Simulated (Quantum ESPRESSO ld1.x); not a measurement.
Results of a calculation; reference values are marked as such.
Task: All-electron atom: Lr II in [Xe] 4f14 5d10 5f14 6p6 7s2 6d2 (not the ground configuration). Code: ld1.x of Quantum ESPRESSO 7.5. Model: Dirac Kohn-Sham, relativistic LDA (MacDonald-Vosko exchange, VWN5 correlation), spin-unpolarised, spherical densities, point nucleus; open shells fill j = l - 1/2 first. Some entries of the table are withheld. Estimate them.

orbital  occ.  eigenvalue (hartree)  <1/r> (bohr^-1)  <r> (bohr)
1s1/2       2              -5606.13            153.7     0.01145
2s1/2       2              -1096.32            39.92     0.04715
2p1/2       2              -1059.89            39.62     0.03755
2p3/2       4              -812.812            25.92     0.04935
3s1/2       2              -286.913              (1)      0.1236
3p1/2       2              -270.614            14.10      0.1154
3p3/2       4              -211.911            10.44      0.1365
3d3/2       4              -187.796            10.35      0.1168
3d5/2       6              -176.740            9.716      0.1228
4s1/2       2              -78.1235            6.104      0.2661
4p1/2       2              -70.5851            5.974      0.2629
4p3/2       4              -54.4144            4.717      0.3027
4d3/2       4              -42.9552            4.553      0.2953
4d5/2       6              -40.1268            4.326      0.3064
4f5/2       6              -24.9411              (2)         (3)
4f7/2       8              -24.1379              (4)         (5)
5s1/2       2              -18.7658            2.790      0.5363
5p1/2       2              -15.6077            2.669      0.5510
5p3/2       4              -11.2819            2.181      0.6340
5d3/2       4              -6.77077            1.966      0.6867
5d5/2       6              -6.13464            1.872      0.7143
6s1/2       0              -3.14700            1.173       1.162
6p1/2       2              -2.16536            1.052       1.277
6p3/2       4              -1.44055           0.8452       1.533
5f5/2       6              -1.08148            1.398      0.9450
5f7/2       8              -0.97928            1.357      0.9730
7s1/2       2                   (6)           0.4231       2.989
6d3/2       2              -0.42787           0.5708       2.246
6d5/2       0              -0.38175           0.5326       2.397
7p1/2       0              -0.29877           0.3435       3.641
7p3/2       0              -0.22816           0.2863       4.331

Result: 
(1) 3s1/2 <1/r> (bohr^-1): 14.26
(2) 4f5/2 <1/r> (bohr^-1): 4.100
(3) 4f5/2 <r> (bohr): 0.2875
(4) 4f7/2 <1/r> (bohr^-1): 4.015
(5) 4f7/2 <r> (bohr): 0.2928
(6) 7s1/2 eigenvalue (hartree): -0.47961

The calculation behind this took 1.4 s of wall time on one thread (processor not recorded).
